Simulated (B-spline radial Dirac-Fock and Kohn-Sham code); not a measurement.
## X-ray scattering factor of Rn²⁷⁺

System: radon as Rn²⁷⁺, configuration [Kr] 4d10 4f13.

The run's input, task.json:

```json
{"items": [{
  "Z": 86,
  "q": 27,
  "cfg": [[1, 0, 2], [2, 0, 2], [2, 1, 6], [3, 0, 2], [3, 1, 6], [3, 2, 10], [4, 0, 2], [4, 1, 6], [4, 2, 10], [4, 3, 13]],
  "A": 222,
  "rrms": 5.6915,
  "do": ["scatter"],
  "s": [0.0, 0.07, 0.08, 0.1, 0.12, 0.14, 0.17, 0.21, 0.25, 0.31, 0.37, 0.45, 0.54, 0.66, 0.8, 0.96, 1.17, 1.41, 1.71, 2.07, 2.5, 3.02, 3.66],
  "pz": [0, 0.1, 0.14, 0.21, 0.3, 0.43, 0.62, 0.89, 1.3, 1.8, 2.6, 3.8, 5.4, 7.8, 11.0, 16.0, 23.0, 34.0, 48.0, 69.0, 100.0],
  "hv_scatter": [1000, 2000, 17479.3, 20000, 30000, 50000, 200000, 1000000]
}]}
```

Run with: `python xray_run.py task.json out`

Calculated with an atomic code on a B-spline grid, using Dirac-Fock densities. f₀ is the Fourier transform of the spherical electron density, S the Waller-Hartree incoherent function, and s = sin θ/λ.

| s (Å⁻¹) | f₀ | S |
| --- | --- | --- |
| 0 | 59.000 | 0.000 |
| 0.07 | 58.795 | 0.147 |
| 0.08 | 58.732 | 0.192 |
| 0.1 | 58.583 | 0.299 |
| 0.12 | 58.400 | 0.430 |
| 0.14 | 58.186 | 0.582 |
| 0.17 | 57.806 | 0.852 |
| 0.21 | 57.192 | 1.285 |
| 0.25 | 56.463 | 1.795 |
| 0.31 | 55.167 | 2.691 |
| 0.37 | 53.654 | 3.719 |
| 0.45 | 51.353 | 5.250 |
| 0.54 | 48.470 | 7.119 |
| 0.66 | 44.335 | 9.719 |
| 0.8 | 39.409 | 12.739 |
| 0.96 | 34.061 | 16.013 |
| 1.17 | 28.029 | 19.917 |
| 1.41 | 22.829 | 23.876 |
| 1.71 | 18.598 | 28.250 |
| 2.07 | 15.657 | 32.809 |
| 2.5 | 13.413 | 37.269 |
| 3.02 | 11.129 | 41.315 |
| 3.66 | 8.656 | 44.830 |

f₀ starts at the number of electrons, 59, and has fallen to half at s ≈ 1.12 Å⁻¹. The sum of ⟨r²⟩ over the electrons is 5.694 bohr².
